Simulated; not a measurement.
Neutral rhenium, 75 electrons, occupied as [Xe] 4f14 5d5 6s2. All-electron calculation, Dirac Kohn-Sham, PW91, spin-unpolarised, spherical densities, finite nucleus; open shells fill j = l - 1/2 first; Fermi nuclear charge, rms radius 5.3698 fm. Program: a radial shooting solver on a logarithmic mesh with Libxc functionals.

Normalised radial functions P(r) = r R(r) (large component), r in bohr:

r	5p3/2	5d3/2
0.003581	0.0117	0.0002
0.004853	0.0200	0.0005
0.00663	0.0340	0.0011
0.008985	0.0556	0.0023
0.01218	0.0881	0.0049
0.0165	0.1329	0.0102
0.02255	0.1890	0.0212
0.03056	0.2402	0.0414
0.04141	0.2588	0.0760
0.05612	0.2020	0.1279
0.07606	0.0376	0.1897
0.1039	-0.2066	0.2328
0.1408	-0.3642	0.2008
0.1909	-0.2402	0.0503
0.2587	0.1764	-0.1834
0.3534	0.5317	-0.3476
0.4789	0.3543	-0.2575
0.6491	-0.3040	0.0857
0.8797	-0.9096	0.4943
1.192	-1.0222	0.7488
1.629	-0.6923	0.7561
2.207	-0.3080	0.5883
2.992	-0.0873	0.3708
4.054	-0.0143	0.1862
5.539	-0.0011	0.0693
7.507	0.0000	0.0194
10.17	0.0000	0.0031

5p3/2: eigenvalue -43.645 eV, 3 radial nodes at r = 0.0801, 0.231, 0.572 bohr, <r> = 1.24 bohr, 90 % of the charge inside 1.82 bohr. 5d3/2: eigenvalue -5.733 eV, 2 radial nodes at r = 0.205, 0.609 bohr, <r> = 1.90 bohr, 90 % of the charge inside 3.04 bohr.

Time and hardware: the calculation behind this took 0.24 s of wall time on one thread (processor not recorded).
